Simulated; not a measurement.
Values are calculated unless marked as measured or tabulated.
Ionisation ladder of hafnium, from Hf22+ to Hf43+. Each ion is in the ground configuration listed by NIST, and IE = E(next ion) - E(this ion). Code: a radial shooting solver on a logarithmic mesh with Libxc functionals. Model: non-relativistic Kohn-Sham, LDA (Slater exchange, Perdew-Wang correlation), spin-unpolarised, spherical densities, point nucleus; relativity is left out, which matters for an element this heavy.

| species | configuration | E (hartree) | IE, Delta-SCF (eV) | -e(HOMO) (eV) | HOMO | <r> HOMO (bohr) | IE, NIST (eV) | kind | error (eV) |
|---|---|---|---|---|---|---|---|---|---|
| Hf22+ | [Kr] 4d10 4f4 | -14120.6616 | 635.11 | 612.50 | 4f | 0.482 | 650 | theory | -14.9 |
| Hf23+ | [Kr] 4d10 4f3 | -14097.3216 | 681.10 | 657.92 | 4f | 0.474 | 690 | theory | -8.9 |
| Hf24+ | [Kr] 4d10 4f2 | -14072.2917 | 728.22 | 704.47 | 4f | 0.466 | 730 | theory | -1.8 |
| Hf25+ | [Kr] 4d10 4f1 | -14045.5302 | 776.45 | 752.15 | 4f | 0.458 | 772 | theory | +4.5 |
| Hf26+ | [Kr] 4d10 | -14016.9961 | 1010.2 | 986.56 | 4d | 0.472 | 1002 | theory | +8.2 |
| Hf27+ | [Kr] 4d9 | -13979.8725 | 1057.8 | 1033.9 | 4d | 0.468 | 1047 | theory | +10.8 |
| Hf28+ | [Kr] 4d8 | -13940.9974 | 1106.1 | 1081.9 | 4d | 0.463 | 1094 | theory | +12.1 |
| Hf29+ | [Kr] 4d7 | -13900.3484 | 1155.0 | 1130.5 | 4d | 0.459 | 1146 | theory | +9.0 |
| Hf30+ | [Kr] 4d6 | -13857.9034 | 1204.5 | 1179.6 | 4d | 0.456 | 1195 | theory | +9.5 |
| Hf31+ | [Kr] 4d5 | -13813.6402 | 1254.5 | 1229.4 | 4d | 0.452 | 1245 | theory | +9.5 |
| Hf32+ | [Kr] 4d4 | -13767.5374 | 1305.2 | 1279.7 | 4d | 0.448 | 1311 | theory | -5.8 |
| Hf33+ | [Kr] 4d3 | -13719.5735 | 1356.4 | 1330.7 | 4d | 0.444 | 1362 | theory | -5.6 |
| Hf34+ | [Kr] 4d2 | -13669.7277 | 1408.1 | 1382.2 | 4d | 0.441 | 1417 | theory | -8.9 |
| Hf35+ | [Kr] 4d1 | -13617.9793 | 1460.5 | 1434.2 | 4d | 0.437 | 1467 | theory | -6.5 |
| Hf36+ | [Kr] | -13564.3083 | 1655.6 | 1629.8 | 4p | 0.445 | 1669 | theory | -13.4 |
| Hf37+ | [Ar] 3d10 4s2 4p5 | -13503.4649 | 1707.5 | 1681.5 | 4p | 0.442 | 1719 | theory | -11.5 |
| Hf38+ | [Ar] 3d10 4s2 4p4 | -13440.7158 | 1759.6 | 1733.5 | 4p | 0.440 | 1776 | theory | -16.4 |
| Hf39+ | [Ar] 3d10 4s2 4p3 | -13376.0499 | 1812.1 | 1785.8 | 4p | 0.437 | 1827 | theory | -14.9 |
| Hf40+ | [Ar] 3d10 4s2 4p2 | -13309.4581 | 1864.6 | 1838.3 | 4p | 0.434 | 1963 | theory | -98.4 |
| Hf41+ | [Ar] 3d10 4s2 4p1 | -13240.9339 | 1917.3 | 1891.0 | 4p | 0.432 | 2022 | theory | -104.7 |
| Hf42+ | [Ar] 3d10 4s2 | -13170.4754 | 2048.8 | 2023.0 | 4s | 0.434 | 2159 | theory | -110.2 |
| Hf43+ | [Ar] 3d10 4s1 | -13095.1844 | 2099.2 | 2074.4 | 4s | 0.431 | 2219 | semi-emp. | -119.7 |

Reference values: NIST Atomic Spectra Database (exp. = measured, semi-emp. = semi-empirical, theory = theoretical value adopted there). The ionisation energy per charge of the ion left behind rises most, in proportion, at Hf26+ ([Kr] 4d10), from 29.864 to 37.414 eV. Relativity is left out here, which matters for elements this heavy. Spin polarisation and multiplet splitting are left out, so open shells lie too high by an amount that depends on their filling.

Beside tabulated values, note that spin-unpolarised runs miss the spin-polarisation part of the exchange energy of open shells.

Timing: 23 timed runs behind this took 0.07 to 0.1 s of wall time each (median 0.08 s), on one thread (processor not recorded).
